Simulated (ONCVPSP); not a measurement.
**What the settings do to the ONCV potential of americium**

Base potential:

americium (Am), optimised norm-conserving Vanderbilt (ONCV), made with ONCVPSP 4.0.1 (PBE, scalar-relativistic). Core [Xe] 4f14 5d10, reference 5f7 6s2 6p6 7s2. Waves: 6s+7s: rc 2.40 bohr, ncon 4, nbas 8, qcut 4.8 1/bohr, 2 projectors; 6p: rc 2.35 bohr, ncon 3, nbas 6, qcut 5.8 1/bohr, 2 projectors, debl 0.7 Ha; d scattering state at 0.03 Ha: rc 2.35 bohr, ncon 4, nbas 9, qcut 3.5 1/bohr, 2 projectors, debl 0.6 Ha; 5f: rc 1.65 bohr, ncon 4, nbas 9, qcut 8.7 1/bohr, 2 projectors, debl 1.5 Ha. Local part: polynomial inside 1.35 bohr (lpopt 5, dvloc0 3 Ha). Core correction: none.

In the p channel the program set the typed energies aside and used -0.840, 0.250 Ha. In the d channel the program set the typed energies aside and used 0.050, 0.650 Ha.

All-electron outer shells of the reference configuration (PBE, scalar-relativistic, ld1.x):

| shell | level (eV) | outermost node (bohr) | outermost maximum (bohr) |
| --- | --- | --- | --- |
| 6s | -50.82 | 0.73 | 1.26 |
| 6p | -22.86 | 0.83 | 1.52 |
| 7s | -3.88 | 1.66 | 3.43 |
| 5f | -2.53 | 0.41 | 0.96 |

Cutoffs, loose and tight: the cutoffs (Ha) at which the residual kinetic energy of the hardest occupied pseudo-wave falls to 1 and 0.1 mHa per electron. They do not see the model core or the augmentation charge, which bear on the density cutoff. Test errors are all-electron minus pseudo excitation energies from the reference, over the configurations 5f7 6s2 6p6 7s1; 5f7 6s2 6p6 7s0; 5f6 6s2 6p6 7s0; 5f7 6s2 6p6 6d0.5 7s1.5. A dash means not determined; rows that change the core or the reference have their own tests. The largest error is taken over the tests solved by every variant that gives reliable tests at all: 5f7 6s2 6p6 6d0.5 7s1.5; 5f7 6s2 6p6 7s0; 5f7 6s2 6p6 7s1.

```csv
change,outcome,"cutoff, loose","cutoff, tight",bound ghosts,GHOST(+) flags above zero,largest test error (meV)
base,"generated, projector energies reset by the program",35 Ha,71 Ha,none,s,-9.0
p: nbas 8,"generated, projector energies reset by the program",35 Ha,71 Ha,none,"s, p",-9.0
p: rc 1.92,"generated, projector energies reset by the program",35 Ha,71 Ha,none,"s, p",-8.8
d: qcut 2,"generated, projector energies reset by the program",35 Ha,71 Ha,none,s,-9.0
```

(1) What comes out with this change to the base: core [Xe] 4f14, valence charge 27; reference 5d10 5f7 6s2 6p6 7s1; waves now 6s+7s: rc 0.65 bohr, ncon 4, nbas 8, qcut 21.4 1/bohr, 2 projectors; 6p: rc 2.75 bohr, ncon 4, nbas 7, qcut 4 1/bohr, 1 projector; 5d: rc 0.90 bohr, ncon 4, nbas 7, qcut 11 1/bohr, 1 projector; 5f: rc 1.50 bohr, ncon 4, nbas 9, qcut 10.3 1/bohr, 2 projectors, debl 0.8 Ha; local potential polynomial inside 0.45 bohr (lpopt 2, dvloc0 0 Ha)?

Results:

(1) outcome: failed: ERROR pspot: first pseudo wave function has node, program will stop. Cause: the optimised pseudo-wave of the first projector has a node, so the radial equation cannot be inverted for a potential.

Time and hardware: 5 timed runs behind this (1 unconverged or failed) lasted 0.42 to 6.9 s of wall time each (median 6.9 s), on one thread (processor not recorded).
